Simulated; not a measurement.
Fractional charge and spin in the 6p shell of radon: the spin-up occupation runs from 2 to 3 and the spin-down occupation from 2 to 3; the fullest corner is Rn, [Hg] 6p(up 3, down 3). All-electron calculation, scalar-relativistic Kohn-Sham, PBE, spin-polarised, spherical densities, finite nucleus; Fermi nuclear charge, rms radius of each element as measured or else 0.836 A^(1/3) + 0.57 fm. Program: a radial shooting solver on a logarithmic mesh with Libxc functionals. Energy (eV) above the fullest corner. The planes named below are the two flat planes that join the four corners, with an edge along up + down = one added electron.

| down \ up | 2 | 2.5 | 3 |
|---|---|---|---|
| 2 | 32.139 | 20.776 | 11.588 |
| 2.5 | 20.776 | 11.753 | 4.809 |
| 3 | 11.588 | 4.809 | 0.000 |

Corners above the fullest one (they belong to Rn+ and the next ion): (up 3, down 2) 11.588 eV, (up 2, down 3) 11.588 eV, (up 2, down 2) 32.139 eV. With half an added electron in each spin the energy lies 0.165 eV from the planes, and with half an added electron in spin up alone -1.088 eV. The planes are only a guide here: the flat-plane condition holds for ground states with one frontier orbital, while this shell is degenerate and averaged over m.

Time and hardware: 6 timed runs behind this needed 0.26 to 0.29 s of wall time each (median 0.26 s), on one thread (processor not recorded).
